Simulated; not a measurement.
C12H8I2⁺ (relaxed from a model of dibenziodolium iodide, whose bonding it doesn't keep). The state is a doublet with charge 1. Geometry r2SCAN-D4/def2-SVP, that of the neutral singlet; atoms count from 1.

| atom | x (Å) | y (Å) | z (Å) |
| --- | --- | --- | --- |
| I1 | 2.742 | -1.066 | 0.995 |
| C2 | -1.220 | 1.542 | 2.972 |
| C3 | -1.495 | 0.196 | 2.716 |
| C4 | -1.017 | -0.399 | 1.548 |
| C5 | -0.257 | 0.329 | 0.616 |
| C6 | 0.003 | 1.682 | 0.894 |
| C7 | -0.470 | 2.290 | 2.061 |
| I8 | 1.138 | 2.852 | -0.460 |
| C9 | 1.460 | -1.011 | -0.691 |
| C10 | 1.881 | -1.641 | -1.867 |
| C11 | 1.058 | -1.615 | -2.995 |
| C12 | -0.178 | -0.966 | -2.946 |
| C13 | -0.587 | -0.340 | -1.769 |
| C14 | 0.224 | -0.345 | -0.620 |
| H15 | -1.587 | 2.019 | 3.885 |
| H16 | -2.082 | -0.392 | 3.427 |
| H17 | -1.223 | -1.454 | 1.341 |
| H18 | -0.253 | 3.342 | 2.257 |
| H19 | 2.849 | -2.147 | -1.900 |
| H20 | 1.390 | -2.107 | -3.914 |
| H21 | -0.826 | -0.945 | -3.827 |
| H22 | -1.551 | 0.176 | -1.722 |

In the def2 sets I takes a core potential; there is no spin–orbit coupling.

**Question.** Estimate the Mulliken populations from the PBE0/def2-SVP orbitals of the program.

**Answer.** 
| atom | charge (e) | spin (α − β) |
| --- | --- | --- |
| I1 | 0.35 | 0.29 |
| C2 | 0.01 | -0.01 |
| C3 | 0.02 | 0.12 |
| C4 | 0.05 | -0.04 |
| C5 | -0.08 | 0.06 |
| C6 | -0.17 | 0.06 |
| C7 | 0.03 | 0.02 |
| I8 | 0.35 | 0.29 |
| C9 | -0.17 | 0.06 |
| C10 | 0.03 | 0.02 |
| C11 | 0.01 | -0.01 |
| C12 | 0.02 | 0.12 |
| C13 | 0.05 | -0.04 |
| C14 | -0.08 | 0.06 |
| H15 | 0.08 | 0.00 |
| H16 | 0.08 | -0.01 |
| H17 | 0.06 | 0.00 |
| H18 | 0.07 | 0.00 |
| H19 | 0.07 | 0.00 |
| H20 | 0.08 | 0.00 |
| H21 | 0.08 | -0.01 |
| H22 | 0.06 | 0.00 |
Mulliken values and Mayer orders depend strongly on the basis.

**Question.** Where does the spin sit?

**Answer.** Summed by element: I 0.58, C 0.43, H -0.01, of 1 unpaired in all. Largest on single atoms: I1 0.29, I8 0.29, C12 0.12.

**Question.** And the Mayer bond orders between bonded heavy atoms (over 0.3)?

**Answer.** I1–C9 1.15 (2.12 Å); C2–C3 1.33 (1.40 Å); C2–C7 1.44 (1.40 Å); C3–C4 1.36 (1.39 Å); C4–C5 1.43 (1.41 Å); C5–C6 1.34 (1.41 Å); C5–C14 1.01 (1.49 Å); C6–C7 1.33 (1.40 Å); C6–I8 1.15 (2.12 Å); C9–C10 1.33 (1.40 Å); C9–C14 1.34 (1.41 Å); C10–C11 1.44 (1.40 Å); C11–C12 1.33 (1.40 Å); C12–C13 1.36 (1.39 Å); C13–C14 1.43 (1.41 Å).
